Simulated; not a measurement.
Relaxation of a periodic cell of 36 atoms, HC11 (surface graphene monolayer, adsorbate CH3), to a largest force component of 0.03 eV/Å in at most 60 steps.

All numbers below come from DFT PBEsol, scalar-relativistic, plane waves, PAW. Settings: PAW set soft_1, cutoff 420 eV, k mesh 2x2x1, gaussian smearing 0.05 eV, spin collinear.

```xyz
36
Lattice="9.8640 0.0000 0.0000 -4.9320 8.5425 0.0000 0.0000 0.0000 11.0000" Properties=species:S:1:pos:R:3:forces:R:3
C 0.000 0.000 1.000 -0.14 0.26 0.00
C 1.233 0.712 1.000 -0.14 0.00 0.02
C -1.233 2.136 1.000 -0.10 -0.01 0.03
C 0.000 2.847 1.000 -0.26 0.43 -0.16
C -2.466 4.271 1.000 0.20 -0.14 0.02
C -1.233 4.983 1.000 0.30 -0.23 -0.02
C -3.699 6.407 1.000 -0.18 -0.18 -0.01
C -2.466 7.119 1.000 0.48 -0.19 0.00
C 2.466 0.000 1.000 0.18 0.18 0.00
C 3.699 0.712 1.000 -0.30 -0.07 0.00
C 1.233 2.136 1.000 0.36 -0.07 -0.08
C 2.466 2.847 1.000 0.00 -1.41 -0.73
C 0.000 4.271 1.000 -2.01 -0.85 -1.25
C 1.233 4.983 1.000 -0.68 0.30 -1.79
C -1.233 6.407 1.000 -0.49 0.31 0.02
C 0.000 7.119 1.000 0.43 -0.31 -0.08
C 4.932 0.000 1.000 0.24 0.04 0.05
C 6.165 0.712 1.000 -0.01 -0.16 -0.01
C 3.699 2.136 1.000 0.01 0.30 0.04
C 4.932 2.847 1.000 0.23 -0.37 0.07
C 2.466 4.271 1.000 1.09 -0.83 -2.31
C 3.699 4.983 1.000 2.11 1.00 -1.61
C 1.233 6.407 1.000 -0.25 3.02 -2.06
C 2.466 7.119 1.000 -0.78 0.00 -0.23
C 7.398 0.000 1.000 -0.07 0.06 0.04
C 8.631 0.712 1.000 0.22 -0.12 0.01
C 6.165 2.136 1.000 -0.22 0.23 -0.01
C 7.398 2.847 1.000 0.05 0.03 -0.01
C 4.932 4.271 1.000 -0.48 0.22 -0.01
C 6.165 4.983 1.000 -0.09 0.26 0.03
C 3.699 6.407 1.000 0.39 -0.46 -0.09
C 4.932 7.119 1.000 -0.03 -0.11 0.03
C 1.820 4.720 2.400 -0.61 -0.90 7.00
H 1.076 4.007 2.760 0.36 -0.19 0.86
H 2.811 4.437 2.760 -0.19 0.15 1.18
H 1.579 5.722 2.760 0.43 -0.17 1.05
```

Question: Where does it end, and by what steps?

Answer: It converged. The force dipped under the threshold on the way, but the program's further checks kept it going. Limits of this set-up: coarse k mesh, slab without dipole correction, PAW files made for another functional, a typed lattice constant that wasn't relaxed here. After 14 steps the energy has fallen by 3.647 eV; H36 moved furthest, 1.34 Å. Parted: C21–C33 (1.61 → 2.44 Å).

| step | energy less start (eV) | largest force component (eV/Å) | accepted |
| --- | --- | --- | --- |
| 0 | 0.0000 | 7.000 | yes |
| 1 | -1.4518 | 3.774 | yes |
| 2 | -2.0341 | 2.103 | yes |
| 3 | -2.5262 | 1.639 | yes |
| 4 | -2.9278 | 1.452 | yes |
| 5 | -3.2068 | 1.041 | yes |
| 6 | -3.3843 | 0.932 | yes |
| 7 | -3.4966 | 0.600 | yes |
| 8 | -3.5607 | 0.475 | yes |
| 9 | -3.6154 | 0.240 | yes |
| 10 | -3.6433 | 0.074 | yes |
| 11 | -3.6421 | 0.294 | no |
| 12 | -3.6465 | 0.029 | yes |
| 13 | -3.6473 | 0.053 | yes |
| 14 | -3.6474 | 0.018 | yes |

```xyz
36
Lattice="9.8640 0.0000 0.0000 -4.9320 8.5425 0.0000 0.0000 0.0000 11.0000" Properties=species:S:1:pos:R:3
C 0.062 -0.027 0.900
C 1.298 0.689 0.914
C -1.172 2.107 0.867
C 0.057 2.823 0.943
C -2.403 4.239 0.867
C -1.168 4.945 0.943
C -3.634 6.374 0.901
C -2.395 7.087 0.914
C 2.535 -0.027 0.901
C 3.765 0.683 0.868
C 1.298 2.104 0.952
C 2.539 2.823 0.942
C 0.040 4.228 1.025
C 1.298 4.954 1.411
C -1.170 6.379 0.952
C 0.073 7.094 0.943
C 5.000 -0.026 0.867
C 6.230 0.684 0.851
C 3.768 2.107 0.867
C 4.999 2.818 0.850
C 2.556 4.228 1.023
C 3.764 4.945 0.942
C 1.298 6.406 1.024
C 2.523 7.094 0.942
C 7.461 -0.026 0.867
C 8.696 0.683 0.867
C 6.230 2.107 0.840
C 7.462 2.818 0.850
C 4.999 4.239 0.867
C 6.230 4.954 0.867
C 3.767 6.379 0.951
C 4.992 7.087 0.914
C 1.299 4.954 2.987
H 1.298 3.917 3.355
H 2.197 5.473 3.354
H 0.400 5.473 3.353
```

Whether the end is a true minimum wasn't checked by a vibrational analysis.

The run took 5.3 min on 4 threads of Arm Neoverse V1, on a shared host, peak memory 2.4 GiB.
